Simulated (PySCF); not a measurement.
Magnetic shielding above rings: a mixed set.

Probes without a nucleus sit at each ring's centroid and 1 Å off its mean plane on both sides; NICS is minus the shielding there, NICSzz its component along the normal. Level: GIAO PBE0/pcSseg-1 (PySCF, non-relativistic, gas phase) on the GFN2-xTB geometries, one conformer each. Atom numbers follow the mapped SMILES.

Task: Order these rings by mean NICS(1)zz, lowest (most negative) first (ppm).
A. ring C4–C5–C6–C7–C8–C9 in `[CH3:1][CH:2]([CH3:3])[C:4]1=[CH:5][CH2:6][CH:7]=[CH:8][CH2:9]1`
B. ring C2–C3–C4–C5–C6–C7 in `[CH3:1][c:2]1[cH:3][cH:4][cH:5][cH:6][c:7]1/[P:8]=[CH:9]/[F:10]`
C. ring N2–C3–C4–N5–N6 in `[CH3:1][n:2]1[cH:3][cH:4][n:5][n:6]1`
D. ring C5–C6–C7–C8–C9 in `[CH3:1][C:2]#[C:3][CH2:4][CH:5]1[CH2:6][CH2:7][CH2:8][CH2:9]1`
E. ring C2–C3–P7–C8–C9 in `[CH3:1][C:2]1=[C:3]([CH:4]([CH3:5])[CH3:6])[PH:7][CH2:8][CH2:9]1`
F. ring C5–C6–C7–C8–C9 in `[CH3:1][C:2]([CH3:3])=[P:4][CH:5]1[CH2:6][CH2:7][CH2:8][CH2:9]1`
G. ring C1–C2–C3–C9 in `[CH2:1]1[CH2:2][CH:3]([C@:4]23[CH2:5][C@H:6]([CH2:7]2)[CH2:8]3)[CH2:9]1`

Result: C (-34.4), B (-27.5), F (-4.8), D (-3.2), E (-1.2), A (2.2), G (4.7).

```tsv
SMILES	ring	NICS(0)	NICS(1)	NICS(1)zz	HOMA	rms pucker (Å)	ring atoms with four or more neighbours
Cn1ccnn1	5-membered ring with 3 N; formal bonds all aromatic	-13.5	-13.4	-34.4	0.95	0.00	0
Cc1ccccc1/P=C/F	6-membered carbocycle; formal bonds all aromatic	-8.2	-11.0	-27.5	0.99	0.01	0
CC(C)=PC1CCCC1	5-membered carbocycle; formal bonds all single	-5.9	-4.3	-4.8	–	0.19	5
CC#CCC1CCCC1	5-membered carbocycle; formal bonds all single	-5.2	-3.9	-3.2	–	0.18	5
CC1=C(C(C)C)PCC1	5-membered ring with P; formal bonds 1 double, 4 single	-3.1	-3.7	-1.2	–	0.14	2
CC(C)C1=CCC=CC1	6-membered carbocycle; formal bonds 2 double, 4 single	1.5	-1.1	2.2	–	0.06	2
C1CC(C23CC(C2)C3)C1	4-membered carbocycle; formal bonds all single	0.4	-0.2	4.7	–	0.07	4
```

NICS(0) gives another order. The isotropic NICS(1) gives the same order. HOMA uses Krygowski's 1993 parameters; it is left out where a ring has a four-coordinate atom, a triple bond, no multiple bond or a kind of bond without parameters. NICS(1) and NICS(1)zz are means over the two faces.

Time and hardware: 7 timed runs behind this (PBE0/pcSseg-1 NMR shielding; inputs of 11 to 24 atoms) took 9.5 s to 1.9 min of wall time each (median 42 s), on one thread of various Arm Neoverse processors (where recorded). Some hosts were shared with other jobs.
